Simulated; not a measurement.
Computed with an electronic-structure code on PBE0-D4/def2-TZVP structures; ΔE is electronic, products minus reactants. CBS: MP2 limit from def2 TZ/QZ plus the TZ coupled-cluster correction, frozen cores. DFT in def2-TZVPP. HSE06 is defined as in plane-wave codes. def2 core potentials past Kr. For Ge, Sn outer-core shells are correlated without core-valence functions, which leaves a few kJ/mol of doubt a bond. Scalar relativity is left out up to krypton. Each species was taken in one conformer, which may not be the lowest.

`[CH3][Sn][Cl]` + `C[S][GeH]` → `C[S][Sn][Cl]` + `[CH3][GeH]`  (redistribution)

`[CH3][Sn][Cl]`:

```xyz
6

C    -0.626    0.091    0.291
Sn    1.303    1.032   -0.078
Cl    2.181   -0.854   -1.237
H    -0.471   -0.849    0.828
H    -1.091   -0.153   -0.669
H    -1.296    0.733    0.865
```

`C[S][GeH]`:

Z-matrix (Å, degrees):
```
C
S 1 1.812
H 1 1.090 2 109.0
H 1 1.090 2 111.0 3 120.6
H 1 1.090 2 109.0 3 -118.8
Ge 2 2.190 1 103.6 3 -120.4
H 6 1.594 2 89.0 1 180.0
```

`C[S][Sn][Cl]`:

Cartesian coordinates in Å:
```
C 0.012 0.981 -0.067
S -0.499 0.055 1.404
Sn -0.323 -2.313 0.984
Cl 0.476 -2.254 -1.262
H 0.316 0.311 -0.870
H -0.827 1.593 -0.396
H 0.845 1.627 0.207
```

`[CH3][GeH]`:

Z-matrix (Å, degrees):
```
C
Ge 1 1.989
H 1 1.095 2 109.6
H 1 1.096 2 109.2 3 -116.0
H 1 1.090 2 112.8 3 122.2
H 2 1.601 1 93.1 3 57.3
```

```
             level  ΔE (kJ/mol)  difference from CCSD(T)/CBS
            B97M-V          6.6                         -1.6
        r2SCANh-D4         10.2                          2.0
          HSE06-D4          8.4                          0.2
          BHLYP-D4          4.4                         -3.8
      CAM-B3LYP-D4          6.4                         -1.8
           ωB97M-V          8.9                          0.7
          PBE-QIDH          9.5                          1.3
            r2SCAN         11.1                          2.9
           r2SCAN0         10.3                          2.1
             BHLYP          7.2                         -1.0
RPA@PBE/def2-TZVPP          9.4                          1.2
      MP2/def2-SVP          3.7                         -4.5
SCS-MP2/def2-TZVPP          8.2                          0.0
CCSD(T)/def2-TZVPP          9.4                          1.2
     HF/def2-QZVPP          6.1                         -2.1
    CCSD/CBS(def2)          7.6                         -0.6
       CCSD(T)/CBS          8.2                            0
```

Largest T1 diagnostic among the species: 0.015.

Leaving LDA and LC-ωPBE aside and taking each functional with its dispersion term where it has one, the values, not all of them listed here, spread over 6.2 kJ/mol, from BHLYP-D4 to r2SCAN-D4. At CCSD(T), def2-SVP lies −4.2 kJ/mol from the extrapolated value and def2-TZVPP +1.2 kJ/mol.

CCSD(T)/CBS has its own doubt, a few kJ/mol and more with outer-core shells, so smaller differences from it don't rank the levels.

Wall times of runs on species here (6 to 7 atoms): BHLYP-D4/def2-TZVPP single point (4 runs), 1.2 to 6.5 s each on 2 to 4 threads; LC-wPBE/def2-TZVPP single point (4 runs), 1.1 to 6.5 s each on 2 to 4 threads; r2SCAN-D4/def2-TZVPP single point (4 runs), 2.2 to 8.1 s each on 2 to 4 threads; B97M-V/def2-TZVPP single point (4 runs), 3.8 to 15 s each on 2 to 4 threads; CCSD(T)/def2-QZVPP single point (2 runs), 9 to 12 s each on one NVIDIA H100 GPU, with 2 threads; PBE0-D4/def2-TZVP vibrational analysis (3 runs), 30 to 36 s each on 2 to 4 threads. They ran on AMD EPYC 7R13 or Arm Neoverse V2 (where recorded). Some hosts and some GPUs were shared, and the program was a development build.
